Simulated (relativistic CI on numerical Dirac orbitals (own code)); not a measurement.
# Sensitivity of the levels of Lr35+ to α and to the nuclear radius

Computed by Dirac-Coulomb-Breit CI, orbitals from a KLI potential per configuration, derivatives by finite differences, unscaled Slater integrals, QED left out (own radial code, finite nucleus).

CI space (outside the closed core [Kr] 4d10 4f14): 5s²5p⁶, 5s²5p⁵5d, 5s²5p⁵5f, 5s5p⁶5d, 5s5p⁶5f, 5p⁶5d², 5p⁵5d³, 5p⁵5d²5f. Double excitations out of closed p, d and f shells are left out; levels of such configurations are missing from the list, as are those of other unlisted configurations, and high levels can miss mixing partners.

With x = (α/α₀)² − 1 an excitation energy changes as ω = ω₀ + qx; K = 2q/ω₀ is the relative enhancement. Terms are leading LS components, so labels can repeat. The field-shift factor is F = δν/δ⟨r²⟩ for the transition from the lowest level.

Lowest level 5s²5p⁶ ¹S0.

```csv
Level,ω₀ (cm⁻¹),q (cm⁻¹),K,F (GHz/fm²)
5s²5p⁵5d ³P°0,1063033,64330,0.121,100
5s²5p⁵5d ³P°1,1096175,73840,0.135,103
5s²5p⁵5d ³F°3,1111214,66710,0.12,96.6
5s²5p⁵5d ³D°2,1119255,66630,0.119,101
5s²5p⁵5d ³F°4,1288016,271300,0.421,133
5s²5p⁵5d ¹D°2,1303637,271100,0.416,140
5s²5p⁵5d ³D°3,1336590,269600,0.403,144
5s²5p⁵5d ¹P°1,1452304,288900,0.398,113
5s²5p⁵5d ³F°2,2265521,1.897e+06,1.67,-1820
5s²5p⁵5d ¹P°1,2380102,1.85e+06,1.55,-1750
5s²5p⁵5d ³P°2,2470657,2.103e+06,1.7,-1780
5s²5p⁵5d ³F°3,2484684,2.099e+06,1.69,-1780
5s²5p⁵5f ³D1,2682823,364700,0.272,-373
```

At this charge energies of transitions that change n are usually good to better than 1 %, and those within a shell (Δn = 0) to a few per cent.
